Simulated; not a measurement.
Values are calculated unless marked as measured or tabulated.
Trend from O3+ to Po3+: ionisation energy by Delta-SCF between NIST ground configurations, and size. Level of theory: scalar-relativistic Kohn-Sham, PBE, spin-polarised, spherical densities, finite nucleus; open shells are filled with parallel spins first (spin-orbit coupling, left out, can overturn this in heavy ions); Fermi nuclear charge, rms radius of each element as measured or else 0.836 A^(1/3) + 0.57 fm (a radial shooting solver on a logarithmic mesh with Libxc functionals).

species	configuration	IE (eV)	NIST (eV)	kind	-e(HOMO) (eV)	outermost	<r> outermost (bohr)	r at 0.001 e/bohr^3 (bohr)
O3+	[He] 2s2 2p1	77.647	77.414	exp.	66.270 (2p)	2s	0.983	2.33
S3+	[Ne] 3s2 3p1	47.205	47.22	semi-emp.	40.992 (3p)	3p	1.66	3.10
Se3+	[Ar] 3d10 4s2 4p1	42.522	42.947	exp.	37.024 (4p)	4p	1.88	3.27
Te3+	[Kr] 4d10 5s2 5p1	36.748	37.416	exp.	32.097 (5p)	5p	2.23	3.61
Po3+	[Hg] 6p1	34.838	36	theory	30.427 (6p)	6p	2.36	3.68

Reference values: NIST Atomic Spectra Database (exp. = measured, semi-emp. = semi-empirical, theory = theoretical value adopted there). Open shells are spherical and high-spin; term and fine-structure splittings are not resolved. Spin-orbit splitting is averaged out at the scalar-relativistic level.

Run times: 10 timed runs behind this took 0.05 to 0.36 s of wall time each (median 0.17 s), on one thread (processor not recorded).
